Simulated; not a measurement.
Total energies of C₃₅H₃₆, a nanocrystal cut from cubic diamond from the program at PBE-D4/def2-SVP, gas phase (1 Eh = 27.2114 eV = 2625.5 kJ/mol). The reference geometry is relaxed at PBE-D4/def2-SVP.

| state | geometry | energy (Eh) |
| --- | --- | --- |
| charge 0 singlet | reference | -1353.02131 |
| charge 1 doublet | reference | -1352.74968 |
| charge 1 doublet | relaxed at PBE-D4/def2-SVP | -1352.75551 |
| charge -1 doublet | reference | -1352.96823 |
| charge -1 doublet | relaxed at PBE-D4/def2-SVP | -1352.96919 |
| free C atom (triplet) | – | -37.75124 |
| free H atom (doublet) | – | -0.49863 |

Single mean-field runs in def2-SVP are fitted with def2-universal-jkfit.

Question: Work out the vertical ionisation energy to the doublet.

Answer: E(charge 1 doublet) − E(charge 0 singlet) = -1352.74968 − (-1353.02131) = 0.27163 Eh = 7.39 eV. For comparison, −ε of the highest occupied level is 5.53 eV at this level, 1.86 eV less.

Question: Work out the vertical electron affinity, to the doublet.

Answer: E(charge 0 singlet) − E(charge -1 doublet) = -1353.02131 − (-1352.96823) = -0.05308 Eh = -1.44 eV; negative, so the extra electron isn't bound. The basis lacks diffuse functions, which makes affinities too small.

Question: Give the fundamental gap IE − EA, the Mulliken electronegativity (IE + EA)/2 and the hardness (IE − EA)/2.

Answer: From the values in Eh: IE − EA = 0.27163 − (-0.05308) = 0.32471 Eh = 8.84 eV; (IE + EA)/2 = 2.97 eV; (IE − EA)/2 = 4.42 eV. The HOMO–LUMO gap of the same run is 5.67 eV, 3.17 eV smaller than the fundamental gap.

Question: How much does the charge 1 doublet relax, and what is the adiabatic ionisation energy?

Answer: Relaxation: -1352.74968 − (-1352.75551) = 0.00583 Eh = 0.16 eV. Adiabatic ionisation energy: 0.26580 Eh = 7.23 eV, without zero-point energy. 

Question: How much does the charge -1 doublet relax, and what is the adiabatic electron affinity?

Answer: Relaxation: -1352.96823 − (-1352.96919) = 0.00096 Eh = 0.03 eV. Adiabatic electron affinity: -0.05212 Eh = -1.42 eV, without zero-point energy. 

Question: What is the binding energy per atom against free atoms?

Answer: Atoms: 35 × (-37.75124) + 36 × (-0.49863) = -1339.24408 Eh. Binding: -1339.24408 − (-1353.02131) = 13.77723 Eh = 374.90 eV, or 5.28 eV for each of 71 atoms (no zero-point energy, no counterpoise term).

At PBE-D4/def2-SVP the gap within one spin of the charge 1 doublet nearly closes, so an electron or hole may be smeared out by delocalisation error. At PBE-D4/def2-SVP the highest occupied level of the charge -1 doublet lies above zero (up to 2.94 eV). By energy differences it is unbound by 1.44 eV (vertical, to the charge 0 singlet, at PBE-D4/def2-SVP) and held by the finite basis. At PBE-D4/def2-SVP the highest occupied level of the relaxed charge -1 doublet lies above zero (up to 2.89 eV). By energy differences, losing it releases 1.42 eV (each at its own geometry, to the charge 0 singlet, at PBE-D4/def2-SVP).

Time and hardware: 5 timed runs behind this (PBE-D4/def2-SVP single point; inputs of 71 atoms) needed 17 to 25 s of wall time each (median 19 s), on one NVIDIA H100 GPU, with 2 threads of AMD EPYC 7R13. Launch command: `dft run in.yaml --threads 2 --pin off --events-out ev --progress --plain --max-ram 32768MiB --backend cuda --devices 0, --max-vram 18GiB`. The hosts and some GPUs were shared, so the times are rough. The program was a development build.
